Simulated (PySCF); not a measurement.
# Input and output

Ra(OH)2 (singlet). PySCF 2.14.0, RKS PBE0, Ra CRENBL with ECP78, O def2-SVP, H def2-SVP; non-relativistic Hamiltonian with scalar-relativistic core potentials where named; density fitting; no spin-orbit coupling. Purpose: singlet excitations, Tamm-Dancoff PBE0.

```python
mol = gto.M(atom='''
Ra     0.20082    -1.20175     0.08167
O     -0.01799     0.24006     1.94143
H     -0.14388     1.03298     2.47184
O     -0.01799    -0.02481    -1.95606
H     -0.14388     0.68906    -2.58887''',
    basis={'Ra': 'CRENBL', 'O': 'def2-SVP', 'H': 'def2-SVP'},
    ecp={'Ra': 'CRENBL'},
    charge=0, spin=0)
mf = dft.RKS(mol, xc='PBE0')
mf.grids.atom_grid = (50, 194)
mf = mf.density_fit()  # fitting sets: Ra AutoAux, O def2-universal-JKFIT, H def2-universal-JKFIT
mf.conv_tol = 1e-08; mf.max_cycle = 55
mf.kernel(dm0)  # dm0: converged density of the relaxed state
td = mf.TDA(); td.nstates = 8; td.kernel()
```

Run from Python with OMP_NUM_THREADS=2; the lines above give its settings. Where DIIS fails, smearing, a level shift and second-order steps follow.
It took 7.6 s on 2 threads of Arm Neoverse V2, on a shared host, from an already converged density.

(1) Where do the frontier levels lie, over both spins?

(2) What are the Mulliken charges and spins?

(3) Which singlet excitations follow (Tamm-Dancoff, 8 states)?

The geometry was relaxed with B3LYP (Ra CRENBL with ECP78, O def2-SVP, H def2-SVP).

Results:

(1) HOMO -6.01 eV, LUMO -1.29 eV. 

(2) 
| atom | charge (e) | spin (e) |
| --- | --- | --- |
| Ra1 | 1.059 | 0.000 |
| O2 | -0.682 | 0.000 |
| H3 | 0.152 | 0.000 |
| O4 | -0.682 | 0.000 |
| H5 | 0.152 | 0.000 |

(3) 
```json
{"state": "1", "eV": "3.73", "oscillator strength": "0.0206"}
{"state": "2", "eV": "3.75", "oscillator strength": "0.0319"}
{"state": "3", "eV": "3.77", "oscillator strength": "0.0006"}
{"state": "4", "eV": "3.87", "oscillator strength": "0.0000"}
{"state": "5", "eV": "5.01", "oscillator strength": "0.0047"}
{"state": "6", "eV": "5.04", "oscillator strength": "0.0000"}
{"state": "7", "eV": "5.05", "oscillator strength": "0.0047"}
{"state": "8", "eV": "5.11", "oscillator strength": "0.0010"}
```
Functionals without range separation put charge-transfer states too low; the basis has no diffuse functions.
